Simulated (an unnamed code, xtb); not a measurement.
Highest harmonic wavenumber: GFN2-xTB against PBE0 for 9 species with O–H bonds (cm⁻¹; each level at its own relaxed geometries; xtb for GFN2-xTB; the unnamed code for the rest; where no basis is named, def2-TZVP; DFT functionals carry a dispersion term only where D3 is named).

```json
[
 {"species": "GeF2(OH)2, singlet", "quantity": "highest mode", "GFN2-xTB": "3588", "PBE0": "3888", "GFN2-xTB − PBE0": "-300"},
 {"species": "SiF3(OH), singlet", "quantity": "highest mode", "GFN2-xTB": "3662", "PBE0": "3941", "GFN2-xTB − PBE0": "-279"},
 {"species": "Ga(OH)3, singlet", "quantity": "highest mode", "GFN2-xTB": "3624", "PBE0": "3900", "GFN2-xTB − PBE0": "-276"},
 {"species": "GaCl2(OH), singlet", "quantity": "highest mode", "GFN2-xTB": "3612", "PBE0": "3887", "GFN2-xTB − PBE0": "-275"},
 {"species": "GeO(OH)2, singlet", "quantity": "highest mode", "GFN2-xTB": "3595", "PBE0": "3865", "GFN2-xTB − PBE0": "-270"},
 {"species": "GeF(OH)3, singlet", "quantity": "highest mode", "GFN2-xTB": "3635", "PBE0": "3893", "GFN2-xTB − PBE0": "-258"},
 {"species": "GeCl3(OH), singlet", "quantity": "highest mode", "GFN2-xTB": "3620", "PBE0": "3872", "GFN2-xTB − PBE0": "-252"},
 {"species": "GeCl(OH)3, singlet", "quantity": "highest mode", "GFN2-xTB": "3644", "PBE0": "3891", "GFN2-xTB − PBE0": "-247"},
 {"species": "SiO(OH)2, singlet", "quantity": "highest mode", "GFN2-xTB": "3676", "PBE0": "3900", "GFN2-xTB − PBE0": "-224"}
]
```

Over these rows GFN2-xTB lies above PBE0 in 0 and below it in 9. Mean signed difference -264.5 cm⁻¹ (median -269.6), mean absolute 264.5 cm⁻¹. Range: -300 (GeF2(OH)2, singlet) to -224 (SiO(OH)2, singlet); nearest: SiO(OH)2, singlet.

Modes are matched by rank, not by symmetry. PBE0 is itself an approximate functional, so these are differences between two approximations. How the rows were picked: each rests on the lowest structure that PBE0 found for a species, here main-group singlets alone with hydrogen on one element at most, and only if it has the bonds drawn (isomer and cluster sets apart). 24 such values of this class stand on points that pass the checks (modes over 15 cm⁻¹, clear bonding, no singlet with degenerate open orbitals and, where defined, T1 under 0.022 for singlets or 0.03 for open shells and <S²> within 0.1 of the pure value); species with a large T1 in CCSD(T) are not taken. For 15 of them GFN2-xTB reaches like points (same bonds, angles within 12°, torsions within 30°, angle sums at three-coordinate atoms within 8°) that pass too; the other 9 are left out, so the spread may be understated. These 9, one a species, are a random draw from those not tabulated elsewhere. Differences are taken before rounding.
